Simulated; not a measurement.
Species: Fm1.75+. Configuration: [Hg] 5f12 6p(1/2: 2, 3/2: 3.25) 7s1 (fractional occupations, a model configuration). Method: Dirac Kohn-Sham, BLYP, spin-unpolarised, spherical densities, point nucleus; open shells fill j = l - 1/2 first; computed with a radial shooting solver on a logarithmic mesh with Libxc functionals.

X-ray form factor f0, the Fourier transform of the density (f0(0) = 98.25):

sin(theta)/lambda (1/angstrom),f0 (electrons)
0.05,97.157
0.1,94.211
0.15,90.113
0.2,85.479
0.25,80.704
0.3,76.033
0.4,67.539
0.5,60.459
0.6,54.655
0.8,45.780
1,39.259
1.25,33.026
1.5,27.996
2,20.402

Time and hardware: the run behind this took 0.24 s (wall time) on one thread (processor not recorded).
